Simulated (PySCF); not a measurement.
Below is a simulated gas-phase C 1s photoelectron spectrum of Ga(NCMe)H3, `[H][Ga]([H])([H])<-[N]#CC`.

Every computed line was given a Gaussian of 0.6 eV full width at half maximum and an area set by the number of equivalent atoms; the highest printed point is 100. Level of theory: PySCF 2.14.0, delta-SCF UKS SCAN, pcX-2 on the ionised atom, pcseg-1 elsewhere, spin-free X2C.

binding energy (eV), intensity and a bar:
```
    292.4          0 
    292.5          0 
    292.6          2 
    292.7          4 #
    292.8         11 ###
    292.9         22 #######
    293.0         39 ############
    293.1         61 ##################
    293.2         83 #########################
    293.3         97 #############################
    293.4        100 ##############################
    293.5         89 ###########################
    293.6         70 #####################
    293.7         47 ##############
    293.8         28 ########
    293.9         14 ####
    294.0          6 ##
    294.1          2 #
    294.2          1 
    294.3          0
```

Q: How many maxima does the curve show, and how many computed lines lie under it?

A: The curve has 1 maximum (at 293.4 eV). Under it lie 2 lines from 2 inequivalent carbon sites. At this width some lines have no maximum of their own.

Q: Decompose the envelope and assign each component. Bonds: Ga1–N2, N2–C3, C3–C4. Hydrogens: H8, H9, H10 on Ga1; H5, H6, H7 on C4.

A: 
| position (eV) | relative area | line | atoms | environment |
| --- | --- | --- | --- | --- |
| 293.29 | 1 | C 1s | C3 | carbon bonded to C and N |
| 293.45 | 1 | C 1s | C4 | carbon bonded to C and 3 H |

Q: What are the centre and the root-mean-square width of the whole band?

A: The area-weighted mean of the lines is 293.37 eV. Their own spread about it is 0.08 eV (rms) and each Gaussian has σ = 0.6/2.355 = 0.25 eV; the variances add, which gives 0.27 eV.

Q: Above which line width would these two lines show one maximum?

A: Two equal Gaussians merge once their distance is under 2σ = FWHM/1.177. With 0.16 eV between them that is a full width over 0.19 eV.

The 2 C 1s values lie within 0.16 eV of each other; Gaussian lines of 0.5 eV full width would blend them into one maximum.

No satellites, vibrations or lifetime broadening are included. Spin contamination (⟨S²⟩ against 0.75 for a pure doublet) is marked for C 1s of C3 (0.87), which makes this value less certain. Isolated species at its PBE0-D3(BJ)/def2-SVP geometry, gas phase.

On an Intel Xeon at 2.50 GHz with one thread, shared host, this took 43 s wall, 38 s CPU and 0.49 GiB of memory at its peak.
